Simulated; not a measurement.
Reactions of CH8GaNSi (`C[SiH](N)[GaH2]`).

Program: an electronic-structure code. Geometries: PBE0-D4/def2-TZVP. ΔE: electronic, gas phase. CCSD(T)/CBS is the MP2 limit (def2-TZVPP, def2-QZVPP) plus CCSD(T) − MP2 in def2-TZVPP, frozen cores. This one scheme is used for every species. Functionals use def2-TZVPP. def2 core potentials past Kr. For Ga, Ge, Se, Te outer-core shells are correlated without core-valence functions, which leaves a few kJ/mol of doubt a bond. Scalar relativity is left out up to krypton. Each species was taken in one conformer, which may not be the lowest.

```
                                                                      reaction  ωB97M-V (eV)  PBE-D4 (eV)  MP2/CBS(def2) (eV)  HF/CBS(def2) (eV)
                 `C[SiH](N)[GaH2]` + `O[SiH3]` → `C[SiH](N)O[SiH3]` + `[GaH3]`         -1.36        -1.08               -1.34              -1.61
                             `C[SiH](N)[GaH2]` + H₂O → `C[SiH](N)O` + `[GaH3]`         -1.14        -0.88               -1.08              -1.37
`C[SiH](N)[GaH2]` + `F[SiH2]N[SiH3]` → `F[SiH2][N]([SiH3])[GaH2]` + `C[SiH2]N`         -0.58        -0.44               -0.71              -0.64
                  `C[SiH](N)[GaH2]` + `C1=NC1` → `[GaH2][C]1=NC1` + `C[SiH2]N`         -0.14        -0.04               -0.22              -0.26
                         `C[SiH](N)[GaH2]` + `PP` → `P[PH][GaH2]` + `C[SiH2]N`         -0.44        -0.45               -0.61              -0.32
   `C[SiH](N)[GaH2]` + `[BH2][GeH2][Cl]` → `C[BH][GeH2][Cl]` + `N[SiH2][GaH2]`         -0.19        -0.25               -0.16              -0.13
                        `C[SiH](N)[GaH2]` + H₂Te → `C[SiH](N)[TeH]` + `[GaH3]`         -0.64        -0.55               -0.77              -0.69
                   `C[SiH](N)[GaH2]` + `C1CO1` → `[GaH2][CH]1CO1` + `C[SiH2]N`          0.23         0.34                0.16               0.23
         `C[SiH](N)[GaH2]` + `[NH2][GeH3]` → `C[SiH](N)[GeH2][NH2]` + `[GaH3]`         -0.08        -0.05               -0.06               0.01
        `C[SiH](N)[GaH2]` + `C[Se][SiH2]O` → `CO[SiH2][Se]C` + `N[SiH2][GaH2]`          0.95         0.93                1.05               0.81
```

(1) Give the CCSD(T)/CBS values in the same order. (Best estimate.)

Largest T1 diagnostic: 0.014, for `P[PH][GaH2]`.

Results:

(1) The calculation gave: -1.29, -1.04, -0.64, -0.15, -0.51, -0.16, -0.64, 0.22, -0.04, 0.97 eV.

Wall times of runs on species here (3 to 15 atoms): PBE-D4/def2-TZVPP single point (24 runs), 0.25 to 9.6 s each on 2 to 4 threads, plus one NVIDIA H100 GPU for 4 of the runs; wB97M-V/def2-TZVPP single point (24 runs), 0.55 to 16 s each on 2 to 4 threads, plus one NVIDIA H100 GPU for 4 of the runs; CCSD(T)/def2-TZVPP single point (24 runs), 0.3 s to 3.9 min each on 2 to 4 threads, plus one NVIDIA H100 GPU for 5 of the runs; PBE0-D4/def2-TZVP vibrational analysis (17 runs), 0.8 s to 2.8 min each on 2 to 4 threads, plus one NVIDIA H100 GPU for one of the runs. They ran on various AMD EPYC, Arm Neoverse and Intel Xeon processors (where recorded). Some hosts and some GPUs were shared, and the program was a development build.
